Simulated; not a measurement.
Reactions of C2H4Sn, SMILES `C#[C][SnH3]`.

Gas-phase electronic energies from the program, PBE0-D4/def2-TZVP geometries. CCSD(T)/CBS is the MP2 limit (def2-TZVPP, def2-QZVPP) plus CCSD(T) − MP2 in def2-TZVPP, frozen cores. This one scheme is used for every species, atoms too. Open shells (•) are unrestricted, without spin–orbit coupling. Spin–orbit coupling would lower the free atoms: a little for F. Elements past krypton have def2 core potentials. Bonds to Ge, Sn are less sure, by a few kJ/mol each and by 10 to 20 or more in all where they break to atoms, as the def2 sets lack core-valence functions. Scalar relativity is left out up to krypton. Each species was taken in one conformer, which may not be the lowest.

```tsv
reaction	CCSD/CBS(def2) (kcal/mol)	CCSD(T)/CBS(def2) (kcal/mol)
`C#[C][SnH3]` + F• → `C#[C][SnH2]`• + H–F	-59.4	-60.9
`C#[C][SnH3]` + H–F → `[F][SnH3]` + acetylene	-8.6	-7.9
`C#[C][SnH3]` + `[SiH3]`• → `C#[C][SnH2]`• + SiH₄	-15.8	-15.7
`C#[C][SnH3]` + `[AlH2][SH]` → `[AlH2][S][SnH3]` + acetylene	-12.7	-12.8
`C#[C][SnH3]` + `CCS` → `CC[S][SnH3]` + acetylene	-9.7	-10.0
`C#[C][SnH3]` + GeH₄ → `C#[C][GeH3]` + `[SnH4]`	0.6	0.8
`C#[C][SnH3]` + `F[C](F)F`• → `C#[C][SnH2]`• + trifluoromethane	-32.8	-32.9
`C#[C][SnH3]` + `[OH]`• → `C#[C][SnH2]`• + H₂O	-43.7	-45.0
`C#[C][SnH3]` + `N=CO` → `C#C/N=C/O` + `[SnH4]`	17.5	17.2
`C#[C][SnH3]` + `[CH3][SnH3]` → `[SnH3][CH2][SnH3]` + acetylene	6.8	6.5
```

Largest T1 diagnostic: 0.019, for `C#[C][SnH2]`•.

Wall times of runs on species here (2 to 12 atoms): PBE0-D4/def2-TZVPP single point (22 runs), 0.15 to 9.5 s each; PBE0-D4/def2-TZVP vibrational analysis (21 runs), 0.8 s to 6.9 min each. They ran on 2 to 4 threads of various AMD EPYC, Arm Neoverse and Intel Xeon processors (where recorded). Some hosts were shared, and the program was a development build.
